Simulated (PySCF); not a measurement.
Ga2(mu-Cl)2(Me)4 (C4H12Cl2Ga2), SMILES [Ga]([CH3])([CH3])[Cl].[CH3][Ga]([Cl])[CH3] (of the two monomers; the molecule is their bridged dimer), neutral, multiplicity 1.

Geometry optimised at PBE0-D3(BJ)/def2-SVP. The isomer is the one that the SMILES or the coordinates give; other isomers of the formula were not compared.

All values below come from PBE/def2-SVP in PySCF.

```json
{
  "total_energy": "-4927.82917 hartree",
  "point_group": "C2v",
  "highest_occupied_level": "-6.34 eV",
  "lowest_empty_level": "-0.47 eV",
  "orbital_gap": "5.87 eV",
  "dipole_moment": "0.02 D",
  "quadrupole, principal values (traceless, Buckingham form, about the centre of nuclear charge)": "-6.00, -2.48, 8.48 D·Å",
  "mean_static_polarisability": "117.4 bohr³ (17.40 Å³)",
  "polarisability_principal_values": "97.6, 119.9, 134.6 bohr³"
}
```
